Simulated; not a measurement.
The numbers below are computed, except where a source is named.
Pa22+, configuration [Xe] 4f14 5d1. Code: a radial shooting solver on a logarithmic mesh with Libxc functionals. Model: non-relativistic Kohn-Sham, LB94 model potential, spin-polarised, spherical densities, point nucleus; open shells are filled with parallel spins first (spin-orbit coupling, left out, can overturn this in heavy ions); relativity is left out, which matters for an element this heavy.

Unscreened Slater integrals over Kohn-Sham orbitals (eV). They are taken over the spin-up orbitals.

\begin{tabular}{lr}
integral & value \\ \hline
F0(5d,5d) & 31.019 \\
F2(5d,5d) & 16.557 \\
F4(5d,5d) & 11.453 \\
F0(5d,5p) & 31.872 \\
F2(5d,5p) & 17.056 \\
G1(5d,5p) & 21.650 \\
G3(5d,5p) & 13.846 \\
F0(5d,5s) & 32.263 \\
G2(5d,5s) & 16.874 \\
F0(5d,4f) & 38.794 \\
F2(5d,4f) & 11.421 \\
F4(5d,4f) & 5.7430 \\
G1(5d,4f) & 3.2808 \\
G3(5d,4f) & 3.5125 \\
G5(5d,4f) & 2.9666 \\
F0(5p,5p) & 32.831 \\
F2(5p,5p) & 17.777 \\
F0(5p,5s) & 33.270 \\
G1(5p,5s) & 23.125 \\
F0(5p,4f) & 40.508 \\
F2(5p,4f) & 12.580 \\
G2(5p,4f) & 3.6443 \\
G4(5p,4f) & 3.4517 \\
F0(5s,5s) & 33.736 \\
F0(5s,4f) & 41.366 \\
G3(5s,4f) & 3.7487 \\
F0(4f,4f) & 70.614 \\
F2(4f,4f) & 36.656 \\
F4(4f,4f) & 23.724 \\
F6(4f,4f) & 17.292 \\
\end{tabular}

Derived for the open shells (J is the average intra-shell exchange parameter used in DFT+U). 5d: Racah B = F2/49 - 5 F4/441 = 0.2080 eV, C = 35 F4/441 = 0.9090 eV, C/B = 4.37, F4/F2 = 0.692, J = (F2 + F4)/14 = 2.001 eV.

Timing: the run behind this needed 0.23 s of wall time on one thread (processor not recorded).
